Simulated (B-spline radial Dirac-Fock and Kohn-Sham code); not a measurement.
## How the levels of rutherfordium move as electrons are removed

The computed values come from a radial B-spline solver: Dirac-Fock energy differences between relaxed states, corrected for Breit and QED terms. Each ion is free and in its tabulated ground configuration. Correlation energy is missing from these numbers.

Reference: Rf⁶²⁺, [Kr] 4d6, with L3 26513.1 eV, M1 11725.2 eV, M2 11276.9 eV, N2 5189.9 eV, N3 4612.1 eV, Lβ1 (L2-M4) 24757.6 eV. Shifts from it, in eV (a dash: the subshell is empty, belongs to an open shell averaged over j, or its hole state is left out as unreliable):

```csv
ion,configuration,L3,M1,M2,N2,N3,Lβ1
Rf⁶³⁺,[Kr] 4d5,+123.3,+110.9,+112.1,+88.5,+84.0,+13.28
Rf⁶⁴⁺,[Kr] 4d4,+247.8,+222.6,+225.2,+177.7,+168.7,+26.86
Rf⁶⁵⁺,[Kr] 4d3,+373.5,+335.2,+339.1,+267.4,+253.8,+40.72
Rf⁶⁶⁺,[Kr] 4d2,+500.2,+448.8,+454.0,+357.7,+339.5,+54.87
Rf⁶⁷⁺,[Kr] 4d1,?,?,?,?,?,?
Rf⁶⁸⁺,[Ar] 3d10 4s2 4p6,+757.3,+678.5,+686.5,+540.0,+512.6,+83.99
Rf⁶⁹⁺,[Ar] 3d10 4s2 4p5,–,+793.4,+802.2,–,–,+101.72
```

Q: Give the missing shifts for Rf⁶⁷⁺.

A: L3 +628.2, M1 +563.2, M2 +569.8, N2 +448.6, N3 +425.8, Lβ1 +69.29 (eV).
